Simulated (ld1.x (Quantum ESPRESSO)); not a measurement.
# fermium (Fm) TM: all-electron and pseudo phase curves

```
Element                 : fermium
Generator               : ld1.x (Quantum ESPRESSO) 7.5
Type                    : norm-conserving Troullier–Martins (Kleinman–Bylander form)
Functional              : PBEsol
Relativity              : scalar-relativistic
Frozen core             : [Xe] 4f14 5d10
Valence charge          : 22
Reference configuration : 5f12 6s2 6p6 6d0 7s2 7p0
Partial waves           : 6s (bound): rc 1.20 bohr; 6p (bound): rc 2.65 bohr; 6d (bound, empty): rc 3.05 bohr; 5f (bound): rc 1.15 bohr
Local potential         : all-electron potential smoothed inside 2.90 bohr (lloc = -1)
Core correction         : Bessel-smoothed model core inside 1.15 bohr
```

Occupied shells without a wave of their own: 7s. They enter only through the test configuration that unscreens the potential, and ld1.x also counts them in the model core charge.

The phase is arctan(r·u′/u) with u = r·R(r), unwrapped; energies in Ry, scanned from -6 to 5 Ry. A pole is an energy at which the radial function vanishes at the test radius. The pseudo phase is shifted by a multiple of π to meet the all-electron one at the reference energy, and phase errors are pseudo minus all-electron; the curves can meet again beyond the range given. Levels narrower than the energy grid can be missing from the lists of poles.

Problem. For each channel, where are the poles, and over which energies does the pseudopotential scatter like the atom?

Solution.

```tsv
channel	radius (bohr)	reference energy (Ry)	poles, all-electron	poles, pseudo	unbroken range about the reference energy with phases within 0.05 rad	phase error 1 Ry above the reference energy (rad)
s	3.28	-4.42	-4.41, 1.23	-4.41, 0.97, 3.76	below 1.1	+0.000
p	3.28	-1.83	-1.76, 2.80	-1.76, 2.71	below 4.4	+0.001
d	3.28	-0.04	0.65	0.65	the whole range	+0.001
f	3.28	-0.37	-0.34, 3.18	-0.34, 3.64	below 0.9	+0.023
```

ld1.x takes every shell without a wave as core, so the model core holds the 7s electrons as well and exchange and correlation see them twice. This cancels in the reference configuration, but the file is broken for other ones, and its errors say nothing about a proper core correction.

Phases in the f channel:

```json
{"E (Ry)": "-6.00", "all-electron": "1.452", "pseudo": "1.452"}
{"E (Ry)": "-5.74", "all-electron": "1.450", "pseudo": "1.450"}
{"E (Ry)": "-5.48", "all-electron": "1.447", "pseudo": "1.447"}
{"E (Ry)": "-5.22", "all-electron": "1.444", "pseudo": "1.444"}
{"E (Ry)": "-4.96", "all-electron": "1.442", "pseudo": "1.442"}
{"E (Ry)": "-4.70", "all-electron": "1.438", "pseudo": "1.438"}
{"E (Ry)": "-4.44", "all-electron": "1.435", "pseudo": "1.435"}
{"E (Ry)": "-4.18", "all-electron": "1.431", "pseudo": "1.431"}
{"E (Ry)": "-3.92", "all-electron": "1.427", "pseudo": "1.428"}
{"E (Ry)": "-3.66", "all-electron": "1.423", "pseudo": "1.423"}
{"E (Ry)": "-3.40", "all-electron": "1.419", "pseudo": "1.419"}
{"E (Ry)": "-3.14", "all-electron": "1.413", "pseudo": "1.413"}
{"E (Ry)": "-2.88", "all-electron": "1.408", "pseudo": "1.408"}
{"E (Ry)": "-2.62", "all-electron": "1.401", "pseudo": "1.401"}
{"E (Ry)": "-2.36", "all-electron": "1.394", "pseudo": "1.394"}
{"E (Ry)": "-2.10", "all-electron": "1.386", "pseudo": "1.386"}
{"E (Ry)": "-1.84", "all-electron": "1.376", "pseudo": "1.377"}
{"E (Ry)": "-1.58", "all-electron": "1.365", "pseudo": "1.365"}
{"E (Ry)": "-1.32", "all-electron": "1.351", "pseudo": "1.351"}
{"E (Ry)": "-1.06", "all-electron": "1.333", "pseudo": "1.334"}
{"E (Ry)": "-0.80", "all-electron": "1.306", "pseudo": "1.307"}
{"E (Ry)": "-0.54", "all-electron": "1.240", "pseudo": "1.242"}
{"E (Ry)": "-0.28", "all-electron": "-1.742", "pseudo": "-1.739"}
{"E (Ry)": "-0.02", "all-electron": "-1.855", "pseudo": "-1.850"}
{"E (Ry)": "0.24", "all-electron": "-1.915", "pseudo": "-1.906"}
{"E (Ry)": "0.50", "all-electron": "-1.990", "pseudo": "-1.974"}
{"E (Ry)": "0.76", "all-electron": "-2.107", "pseudo": "-2.075"}
{"E (Ry)": "1.02", "all-electron": "-2.328", "pseudo": "-2.249"}
{"E (Ry)": "1.28", "all-electron": "-2.816", "pseudo": "-2.603"}
{"E (Ry)": "1.54", "all-electron": "-3.627", "pseudo": "-3.285"}
{"E (Ry)": "1.80", "all-electron": "-4.160", "pseudo": "-3.941"}
{"E (Ry)": "2.06", "all-electron": "-4.400", "pseudo": "-4.273"}
{"E (Ry)": "2.32", "all-electron": "-4.526", "pseudo": "-4.438"}
{"E (Ry)": "2.58", "all-electron": "-4.604", "pseudo": "-4.535"}
{"E (Ry)": "2.84", "all-electron": "-4.658", "pseudo": "-4.598"}
{"E (Ry)": "3.10", "all-electron": "-4.701", "pseudo": "-4.644"}
{"E (Ry)": "3.36", "all-electron": "-4.737", "pseudo": "-4.680"}
{"E (Ry)": "3.62", "all-electron": "-4.771", "pseudo": "-4.710"}
{"E (Ry)": "3.88", "all-electron": "-4.806", "pseudo": "-4.736"}
{"E (Ry)": "4.14", "all-electron": "-4.845", "pseudo": "-4.761"}
{"E (Ry)": "4.40", "all-electron": "-4.894", "pseudo": "-4.787"}
{"E (Ry)": "4.66", "all-electron": "-4.963", "pseudo": "-4.813"}
{"E (Ry)": "4.92", "all-electron": "-5.079", "pseudo": "-4.843"}
```

Timing: the run behind this took 2.6 s on one thread (processor not recorded).
